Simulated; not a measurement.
Reactions of C3H6F2O, SMILES `FCCOCF`.

Program: an electronic-structure code. Geometries: PBE0-D4/def2-TZVP. ΔE: electronic, gas phase. CCSD(T)/CBS adds triple-zeta CCSD(T) − MP2 to the extrapolated MP2 energy (def2 sets, frozen cores). This one scheme is used for every species. DFT in def2-TZVPP. For Se outer-core shells are correlated without core-valence functions, which leaves a few kJ/mol of doubt a bond. Scalar relativity is left out up to krypton. Each species was taken in one conformer, which may not be the lowest.

| reaction | ωB97X-V (kcal/mol) | CCSD/CBS(def2) (kcal/mol) |
| --- | --- | --- |
| `FCCOCF` + H₂ → `COCF` + fluoromethane | -9.2 | -10.4 |
| `FCCOCF` + HCl → `FCCCl` + `OCF` | -2.1 | -2.9 |
| `FCCOCF` + `NB(N)O` → `NB(O)NCF` + `COCF` | 1.3 | 2.7 |
| `FCCOCF` + `O[SiH2][SeH]` → `FCO[SiH2][SeH]` + `COCF` | 5.1 | 6.5 |
| `FCCOCF` + `CC(O)F` → `CC(F)OCCF` + `OCF` | 0.8 | 0.8 |

(1) Give the CCSD(T)/CBS values in the same order. (Estimate.)

Largest T1 diagnostic: 0.011, for `NB(O)NCF`.

Results:

(1) Computed: -9.5, -3.0, 2.2, 6.4, 0.7 kcal/mol.

Wall times of runs on species here: PBE0-D4/def2-TZVP vibrational analysis (10 runs), 0.15 s to 3.9 min each. They ran on 2 to 4 threads of various Arm Neoverse and Intel Xeon processors (where recorded). Some shared hosts; development build.
